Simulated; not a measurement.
Reactions of Cl$_{2}$GeH$_{4}$OSi (`Cl[SiH](Cl)[O][GeH3]`).

Calculated with an electronic-structure code (gas phase, PBE0-D4/def2-TZVP geometries, no zero-point term in ΔE). CCSD(T)/CBS is the MP2 limit (def2-TZVPP, def2-QZVPP) plus CCSD(T) − MP2 in def2-TZVPP, frozen cores. This one scheme is used for every species. Functionals use def2-TZVPP. No spin–orbit coupling; open shells (•) take unrestricted orbitals. For Br, Ge outer-core shells are correlated without core-valence functions, which leaves a few kJ/mol of doubt a bond. Scalar relativity is left out up to krypton. Each species was taken in one conformer, which may not be the lowest.

```json
{"reaction": "`Cl[SiH](Cl)[O][GeH3]` + H₂ → `Cl[SiH2][O][GeH3]` + HCl", "CCSD(T)/CBS(def2) (kJ/mol)": "90"}
{"reaction": "`Cl[SiH](Cl)[O][GeH3]` + `FCBr` → `F[CH]([GeH3])Br` + `O[SiH](Cl)Cl`", "CCSD(T)/CBS(def2) (kJ/mol)": "?"}
{"reaction": "`Cl[SiH](Cl)[O][GeH3]` + `CCO` → `CC[O][GeH3]` + `O[SiH](Cl)Cl`", "CCSD(T)/CBS(def2) (kJ/mol)": "19"}
{"reaction": "`Cl[SiH](Cl)[O][GeH3]` + CH₃SH → `CS[SiH](Cl)Cl` + `[OH][GeH3]`", "CCSD(T)/CBS(def2) (kJ/mol)": "?"}
{"reaction": "`Cl[SiH](Cl)[O][GeH3]` → `[GeH3]`• + `[O][SiH](Cl)Cl`•", "CCSD(T)/CBS(def2) (kJ/mol)": "497"}
{"reaction": "`Cl[SiH](Cl)[O][GeH3]` + NH₃ → `[NH2][GeH3]` + `O[SiH](Cl)Cl`", "CCSD(T)/CBS(def2) (kJ/mol)": "48"}
{"reaction": "`Cl[SiH](Cl)[O][GeH3]` + `N=C1O[SiH2]1` → `[GeH3]/[N]=C1\\O[SiH2]1` + `O[SiH](Cl)Cl`", "CCSD(T)/CBS(def2) (kJ/mol)": "?"}
{"reaction": "`Cl[SiH](Cl)[O][GeH3]` + H₂O → `O[SiH](Cl)[O][GeH3]` + HCl", "CCSD(T)/CBS(def2) (kJ/mol)": "-6"}
{"reaction": "`Cl[SiH](Cl)[O][GeH3]` + `O[SiH](F)[SiH3]` → `O[SiH](F)[SiH](Cl)Cl` + `[SiH3][O][GeH3]`", "CCSD(T)/CBS(def2) (kJ/mol)": "36"}
{"reaction": "`Cl[SiH](Cl)[O][GeH3]` + `C=C[SiH2]N` → `C=C[SiH2]N[SiH](Cl)Cl` + `[OH][GeH3]`", "CCSD(T)/CBS(def2) (kJ/mol)": "53"}
```

Task: Fill in the missing values. (An estimate is asked.)

Result: Computed: `Cl[SiH](Cl)[O][GeH3]` + `FCBr` → `F[CH]([GeH3])Br` + `O[SiH](Cl)Cl`: +68.0 kJ/mol; `Cl[SiH](Cl)[O][GeH3]` + CH₃SH → `CS[SiH](Cl)Cl` + `[OH][GeH3]`: +68.1 kJ/mol; `Cl[SiH](Cl)[O][GeH3]` + `N=C1O[SiH2]1` → `[GeH3]/[N]=C1\O[SiH2]1` + `O[SiH](Cl)Cl`: +29.7 kJ/mol.

Largest T1 diagnostic: 0.017, for `N=C1O[SiH2]1`.

Wall times of runs on species here (2 to 14 atoms): PBE0-D4/def2-TZVPP single point (25 runs), 0.05 to 19 s each on 2 to 4 threads, plus one NVIDIA H100 GPU for one of the runs; MP2/def2-QZVPP single point (17 runs), 5.5 to 57 s each on 2 to 4 threads, plus one NVIDIA H100 GPU for 3 of the runs; PBE0-D4/def2-TZVP relaxation (25 runs), 0.15 s to 7.6 min each on 2 to 4 threads, plus one NVIDIA H100 GPU for one of the runs; PBE0-D4/def2-TZVP vibrational analysis (20 runs), 0.15 s to 8.4 min each on 2 to 4 threads. They ran on various AMD EPYC, Arm Neoverse and Intel Xeon processors (where recorded). Some hosts and some GPUs were shared, so the times are rough. The program was a development build.
